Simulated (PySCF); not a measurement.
Compound: C4H7GaGe.
Structure used (PBE0-D3(BJ)/def2-SVP), in Å, numbered top down from 1:
```xyz
13
C4H7GaGe angstrom
C      4.015    1.242   -0.367
C      2.805    1.141   -0.240
Ga     0.901    0.954   -0.063
C      0.262   -0.892   -0.021
C     -1.001   -1.353    0.052
Ge    -2.660   -0.333    0.097
H      5.082    1.334   -0.475
H      0.035    2.245    0.052
H      1.058   -1.651   -0.047
H     -1.150   -2.444    0.082
H     -3.606   -0.881   -0.989
H     -3.344   -0.519    1.466
H     -2.401    1.160   -0.151
```

Computed, not measured: PBE0-D3(BJ)/def2-SVP geometry optimisation, gas phase in PySCF.

Question: Which atoms are bound to Ga3, and at what distances?

Answer: 3 atoms: H8 1.559 Å, C2 1.922 Å, C4 1.953 Å. The nearest atom not counted as bound is H9, at 2.61 Å.

Question: List the angles at Ga3.

Answer: 
| angle | degrees | distance of the outer atoms (Å) |
| --- | --- | --- |
| C4–Ga3–H8 | 126.9 | 3.15 |
| C2–Ga3–H8 | 118.4 | 3.00 |
| C2–Ga3–C4 | 114.7 | 3.26 |

Question: What is the shape at Ga3?

Answer: Planar: angles 126.9°, 118.4° and 114.7°, sum 360.0°, 0.01 Å off the plane of its three neighbours. The Ga–C distances aren't all alike: 1.922 to 1.953 Å.

Question: What are the other bond lengths?

Answer: C1≡C2 1.221 Å; C4=C5 1.347 Å; C5–Ge6 1.948 Å; C1–H7 1.076 Å; C4–H9 1.101 Å; C5–H10 1.101 Å; Ge6–H11, Ge6–H12, Ge6–H13 1.539 Å.

Question: Give some angles away from the centre.

Answer: C1–C2–Ga3 178.9°, Ga3–C4–C5 129.1°, C4–C5–Ge6 128.4°.

Question: What are the rotational constants (commonest isotopes, rigid rotor)?

Answer: A = 7295, B = 503.9, C = 474.4 MHz: a near-prolate asymmetric top.

Charge 0, singlet. No frequency check.

One conformer stands for the species.

Time and hardware: the PBE0-D3(BJ)/def2-SVP geometry optimisation behind this (13 atoms in its input) took 3.1 min on one thread of Arm Neoverse N1, with a peak memory of 0.7 GiB. The host was shared with other jobs.
